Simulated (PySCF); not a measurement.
Work out the structure from these simulated measurements.

Formula: C6H12OSi.

* Valence photoelectron: vertical ionisation energy: 9.00 eV [ΔSCF B3LYP/def2-SVPD]
* Rotational structure: rotational constants A, B, C: 3.695, 0.930, 0.869 GHz [PBE0-D3(BJ)/def2-SVP]
* Polarisability: 99.6 au [B3LYP/def2-SVPD]
* UV, strongest line: among the 10 lowest singlet transitions: S5 at 6.98 eV (178 nm, f = 0.165) [TDDFT B3LYP/def2-SVPD]
* 13C NMR: chemical shifts (computed TMS as zero) by class: 138.6 (2 C), 64.1 (1 C), 20.5 (1 C), 20.3 (2 C) ppm [GIAO PBE/pcSseg-1]
* XPS: Si2p3/2 106.6, C1s 290.0 (×2), C1s 290.1 (×2), C1s 290.6, C1s 292.1, O1s 537.6, Si1s 1846.5 eV [ΔSCF SCAN, pcX-2 on the ionised atom, pcseg-1 elsewhere, spin-free X2C, 2p3/2 from a spin–orbit splitting computed afterwards within the 2p shell]
* NMR, other nuclei: isotropic shieldings of nuclei other than C and H, by class: 268 (1 O), 313 (1 Si) ppm [GIAO PBE/pcSseg-1]

Electronic properties: PySCF, gas phase, density fitting. Levels stand in brackets. Geometry: PBE0-D3(BJ)/def2-SVP, one conformer, isolated molecule. NMR classes are plain means over equivalent atoms (diastereotopic ones count apart unless rotation or inversion swaps them), as if these changed places fast.

Problem. What is the compound? Reason from the data.

Solution. Numbering: `[CH3:1][CH2:2][O:3][SiH:4]1[CH2:5][CH:6]=[CH:7][CH2:8]1`. Its formula, C6H12OSi, gives 2 degrees of unsaturation: 1 ring and 1 π bond in the structure found. 6 carbons fall into 4 classes; from least to most shielded: alkene CH carbon [C6/C7] (138.6 ppm, 2 C), chain sp3 carbon bound to oxygen [C2] (64.1 ppm), methyl carbon [C1] (20.5 ppm), ring sp3 carbon bound to silicon [C5/C8] (20.3 ppm, 2 C). The other shieldings belong to: 268 ppm, silyl ether oxygen [O3]; 313 ppm, oxygen-bound silicon [Si4]. The core levels belong to: Si2p3/2 106.6 eV, oxygen-bound silicon [Si4]; C1s 290.0 eV, sp3 carbon bound to silicon [C5/C8]; C1s 290.1 eV, alkene CH carbon [C6/C7]; C1s 290.6 eV, methyl carbon [C1]; C1s 292.1 eV, sp3 carbon bound to oxygen [C2]; O1s 537.6 eV, silyl ether oxygen [O3]; Si1s 1846.5 eV, oxygen-bound silicon [Si4]. One atom of each topological class was ionised and stands for its class. The first electron is taken from the HOMO, whose largest Löwdin shares are 0.34 on each of 2 atoms of one kind (alkene CH carbon) and 0.08 on each of 2 atoms of one kind (sp3 carbon bound to silicon). The optimised geometry has point group C1 and is an asymmetric top. Structure: `CCO[SiH]1CC=CC1`. Computed isomers that give other values at the same levels: `O=C[C@@H]1CCC[SiH2]C1` (vertical ionisation energy: 9.16 eV); `C=CO[SiH2]C1CCC1` (rotational constant A: 4.838 GHz; this holds for the one conformer computed); `[SiH3]O[C@]12CC[C@H]1CC2` (rotational constant A: 3.348 GHz; this holds for the one conformer computed). The assignments are read from this structure; whether some other isomer fits the data as well wasn't checked.

Run times: 7 timed runs behind this (inputs of 20 atoms) took 48 s to 6 min of wall time each (median 2.7 min), on one thread of various Arm Neoverse processors (where recorded). Among them: PBE/pcSseg-1 NMR shielding, 48 s; PBE0-D3(BJ)/def2-SVP geometry optimisation (3 runs), 86 s to 5.7 min each; TDDFT B3LYP/def2-SVPD (2 runs), 2.7 to 6 min each. Each time covers all that its run computed. Some hosts were shared with other jobs.
